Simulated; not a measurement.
System: AlOClH4, charge 0, singlet. AlOClH4 (SMILES O.[Cl][AlH2]).
B3LYP-D3(BJ)/def2-TZVP minimum from the program:
```
Al
H 1 1.5730
H 1 1.5820 2 122.71
O 1 2.0112 2 104.52 3 -109.93
H 4 0.9669 1 113.78 2 130.05
H 4 0.9707 5 107.87 1 -118.75
Cl 1 2.1634 2 114.84 3 149.74
```

Total energies in cc-pV(D+d)Z, 20 correlated electrons, 11 frozen orbitals. Open shells are spin-unrestricted; no spin-orbit coupling. Correlated methods leave the cores frozen. No relativity.

```tsv
method	program	energy (Eh)	minus CCSDT(Q) (mEh)
HF	unnamed code	-778.71384	459.39
MP2	unnamed code	-779.12649	46.73
CCSD	unnamed code	-779.16341	9.81
CCSD(T)	unnamed code	-779.17163	1.59
CCSDT(Q)	unnamed code	-779.17322	0.00
```

Rough core times of the program's runs on a shared machine: CCSD(T) under 20 s, CCSDT(Q) 20 min.
